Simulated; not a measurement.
Values are calculated unless marked as measured or tabulated.
Exchange energies: the exact (Fock) value of the Kohn-Sham orbitals and density-functional approximations, in hartree. Species: Mg [Ne] 3s2; Rf2+ [Rn] 5f14 7s2; Kr33+ [He] 2s1; B3+ [He]. Code: a radial shooting solver on a logarithmic mesh with Libxc functionals. Model: non-relativistic Kohn-Sham, exchange-only PBE, spin-polarised, spherical densities, point nucleus. Every spin shell is full or empty, so the densities are truly spherical. Functionals are evaluated on that one density, not self-consistently.

[
 {"functional": "exact", "Mg": "-15.9362", "Rf2+": "-527.392", "Kr33+": "-25.6080", "B3+": "-2.88834"},
 {"functional": "LDA", "Mg": "-14.580", "Rf2+": "-509.74", "Kr33+": "-22.235", "B3+": "-2.4826"},
 {"functional": "revPBE", "Mg": "-15.960", "Rf2+": "-526.15", "Kr33+": "-25.582", "B3+": "-2.8820"},
 {"functional": "PW91", "Mg": "-15.946", "Rf2+": "-527.72", "Kr33+": "-25.332", "B3+": "-2.8484"},
 {"functional": "PW86", "Mg": "-16.073", "Rf2+": "-525.04", "Kr33+": "-25.685", "B3+": "-2.8918"},
 {"functional": "OPTX", "Mg": "-15.950", "Rf2+": "-539.13", "Kr33+": "-25.545", "B3+": "-2.8790"},
 {"functional": "WC", "Mg": "-15.684", "Rf2+": "-524.60", "Kr33+": "-24.748", "B3+": "-2.7817"},
 {"functional": "SOGGA", "Mg": "-15.361", "Rf2+": "-518.99", "Kr33+": "-24.126", "B3+": "-2.7079"},
 {"functional": "G96", "Mg": "-15.968", "Rf2+": "-530.04", "Kr33+": "-25.565", "B3+": "-2.8855"},
 {"functional": "APBE", "Mg": "-16.077", "Rf2+": "-528.55", "Kr33+": "-25.646", "B3+": "-2.8850"},
 {"functional": "r2SCAN", "Mg": "-15.961", "Rf2+": "-526.21", "Kr33+": "-25.529", "B3+": "-2.8943"},
 {"functional": "TASK", "Mg": "-15.472", "Rf2+": "-518.79", "Kr33+": "-25.105", "B3+": "-2.8943"},
 {"functional": "MVS", "Mg": "-15.921", "Rf2+": "-527.59", "Kr33+": "-25.494", "B3+": "-2.8949"}
]

Timing: 4 timed runs behind this took 0.07 to 0.35 s of wall time each, on one thread of Intel Xeon Platinum 8488C. The hosts were shared with other jobs, which can slow a run.
